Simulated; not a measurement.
`[CH3][Al]([F])[N]=C=O` + H₂ → `O=C=[N][AlH][F]` + CH₄ at 500 K and 1 bar (hydrogenolysis of the Al–C bond).

Isolated molecules relaxed with PBE0-D4/def2-TZVP; ΔE leaves out vibrations. CCSD(T)/CBS adds triple-zeta CCSD(T) − MP2 to the extrapolated MP2 energy (def2 sets, frozen cores). This one scheme is used for every species. Each species was taken in one conformer, which may not be the lowest.

```csv
species,CCSD(T)/CBS energy (Eh),H − E (kJ/mol),S (J/(mol·K))
`[CH3][Al]([F])[N]=C=O`,-549.74084,185.0,451.6
H₂,-1.17544,41.0,145.5
`O=C=[N][AlH][F]`,-510.46086,97.2,375.7
CH₄,-40.46206,135.6,206.8
```

H − E and S are ideal-gas, rigid-rotor, harmonic terms from PBE0-D4/def2-TZVP, for one conformer and one mirror image of each species. For small species the MP2-based limit differs from directly extrapolated CCSD(T) by up to some mEh (0.8 for H₂); such offsets cancel only in part. 1 Eh = 2625.50 kJ/mol, R = 8.31446 J/(mol·K).

Question: By hand: ΔE, ΔH, ΔS and ΔG.

Answer: ΔE = (-510.46086) + (-40.46206) − (-549.74084) − (-1.17544) = -0.00664 Eh = -17.4 kJ/mol. Δ(H − E) = 97.2 + 135.6 − 185.0 − 41.0 = 6.8, so ΔH = -10.6 kJ/mol. ΔS = 375.7 + 206.8 − 451.6 − 145.5 = -14.6 J/(mol·K). ΔG = -10.6 − 500 × (-14.6)/1000 = -3.3 kJ/mol.

Question: By hand: the equilibrium constant, and the temperature at which ΔG would vanish if ΔH and ΔS stayed fixed.

Answer: log₁₀ K = −ΔG/(RT ln 10) = 0.3. ΔG = 0 at ΔH/ΔS = 726 K, though so small a ΔS makes that figure unsure.

TΔS isn't small against ΔH here. The sign of ΔG lies within the doubt. A doubt of 5 kJ/mol in ΔE shifts log₁₀ K by 0.5 here. Other conformers and mirror images would add mixing entropy, several J/(mol·K) or more a flexible species. Modes under 60 cm⁻¹, often nearly free rotors, make the harmonic entropy too high. These are equilibria of isolated gas molecules and say nothing of rates. Largest T1 diagnostic: 0.016 (customary marks: 0.02 for closed shells, 0.045 for open ones).

Wall times of runs on species here (2 to 9 atoms): PBE0-D4/def2-TZVP relaxation (4 runs), 0.15 to 35 s each; PBE0-D4/def2-TZVP vibrational analysis (4 runs), 0.15 to 80 s each. They ran on 2 to 4 threads of AMD EPYC 7R13 or Intel Xeon Platinum 8581C (where recorded). Some hosts were shared with other jobs. The program was a development build.
